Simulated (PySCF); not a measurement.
This PySCF input asks for the NMR shieldings of `C[O][Ge@H]([CH3])[NH][GeH3]`, C2H11Ge2NO; the geometry comes from GFN2-xTB.

```python
import basis_set_exchange as bse
import numpy as np
from pyscf import gto, dft
from pyscf.prop import nmr

atoms = """
C    -1.531658   -1.650602   -0.584936
O    -1.607769   -0.272902   -0.315546
Ge   -0.395999    0.646907    0.595918
C    -1.038798    2.495457    0.461384
N     1.258653    0.442364   -0.157417
Ge    2.321185   -1.019624   -0.108655
H    -2.194009   -1.858915   -1.427159
H    -0.511728   -1.956199   -0.850573
H    -1.855701   -2.238584    0.277936
H    -0.257926    0.032728    1.973903
H    -2.022357    2.581544    0.911298
H    -1.116398    2.782413   -0.583846
H    -0.363209    3.180422    0.964471
H     1.445428    1.071893   -0.924130
H     2.171558   -1.903184   -1.321228
H     1.949597   -1.780752    1.119844
H     3.742134   -0.540936   -0.041174
"""
names = dict.fromkeys(["C", "O", "Ge", "N", "H"], "pcSseg-1")
basis = {el: gto.basis.parse(bse.get_basis(n, elements=[el], fmt="nwchem")) for el, n in names.items()}
mol = gto.M(atom=atoms, basis=basis, charge=0, verbose=0)
mf = dft.RKS(mol, xc="PBE0")
mf.grids.level = 2
mf.grids.alignment = dft.numint.BLKSIZE   # the property module wants whole blocks of grid points
mf.conv_tol = 1e-9
mf.kernel()

calc = nmr.RKS(mf)   # GIAO
C = mf.mo_coeff
Co = C[:, mf.mo_occ > 0]
resp = mf.gen_response(singlet=True, hermi=2)
def vind(x):   # induced exchange potential for any number of trial vectors
    d = np.einsum("pi,xij,qj->xpq", C, 2 * x.reshape(-1, C.shape[1], Co.shape[1]), Co, optimize=True)
    return np.einsum("xpq,pi,qj->xij", resp(d - d.transpose(0, 2, 1)), C, Co, optimize=True).ravel()
mo1, _ = nmr.rhf.solve_mo1(calc, with_cphf=vind)
sigma = calc.kernel(mo1)
for i, s in enumerate(sigma):   # ppm
    print("%2d %-2s %9.2f" % (i, mol.atom_pure_symbol(i), np.trace(s) / 3))
```

**Question.** Give the expected output.

**Answer.** 
```
 0 C     131.39
 1 O     297.75
 2 Ge   1282.21
 3 C     187.14
 4 N     255.27
 5 Ge   1463.30
 6 H      27.72
 7 H      27.86
 8 H      27.96
 9 H      26.50
10 H      31.18
11 H      31.15
12 H      31.49
13 H      32.31
14 H      26.77
15 H      27.32
16 H      26.97
```

These numbers come from an equivalent density-fitted implementation of the same equations, which agrees with the script to about 0.01 ppm for H and up to a few tenths of a ppm for heavy atoms, so last digits may differ.

Relativistic effects, spin–orbit coupling among them, are left out; they matter for Ge and for the light atoms bonded to it.

Size and cost of the density-fitted run: 205 basis functions, 73 s wall time on 1 thread of an Arm Neoverse N1, shared host; peak memory 0.89 GiB.
